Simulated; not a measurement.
Rn6+, configuration [Hg].

Calculated with a radial shooting solver on a logarithmic mesh with Libxc functionals: non-relativistic Kohn-Sham, LDA (Slater exchange, Perdew-Wang correlation), spin-unpolarised, spherical densities, point nucleus; relativity is left out, which matters for an element this heavy.

Energy parts (hartree):
| part | energy |
|---|---|
| total | -21853.5754 |
| kinetic | 21847.1087 |
| electron-nucleus | -51743.7476 |
| Hartree | 8422.6660 |
| exchange-correlation | -379.6026 |

Orbitals (lengths in bohr, moments of r in powers of bohr; r(max) is where P^2 peaks):
| orbital | occ. | eigenvalue (hartree) | r(max) | <r> |
|---|---|---|---|---|
| 1s | 2 | -3207.343 | 0.01168 | 0.01760 |
| 2s | 2 | -549.1449 | 0.06335 | 0.07386 |
| 2p | 6 | -530.1028 | 0.04905 | 0.06233 |
| 3s | 2 | -135.9271 | 0.1721 | 0.1850 |
| 3p | 6 | -126.7316 | 0.1614 | 0.1758 |
| 3d | 10 | -109.5044 | 0.1262 | 0.1528 |
| 4s | 2 | -33.77889 | 0.3791 | 0.4006 |
| 4p | 6 | -29.65701 | 0.3766 | 0.4016 |
| 4d | 10 | -21.99767 | 0.3656 | 0.4018 |
| 4f | 14 | -11.50046 | 0.3162 | 0.3991 |
| 5s | 2 | -8.40180 | 0.8026 | 0.8571 |
| 5p | 6 | -6.91525 | 0.8354 | 0.9048 |
| 5d | 10 | -4.39532 | 0.9268 | 1.045 |
| 6s | 2 | -2.83890 | 1.738 | 1.845 |

The highest occupied level is 6s at -77.250 eV. Summed over all electrons, <r^2> = 33.65 bohr^2, which gives a Langevin (diamagnetic) susceptibility term of -26.7 x 10^-6 cm^3/mol. Virial ratio -V/T = 2.00030. The electron density at the nucleus is 4.574e+05 e/bohr^3. The density falls to 0.001 e/bohr^3 at r = 3.15 bohr.

The run behind this took 0.11 s of wall time on one thread (processor not recorded).
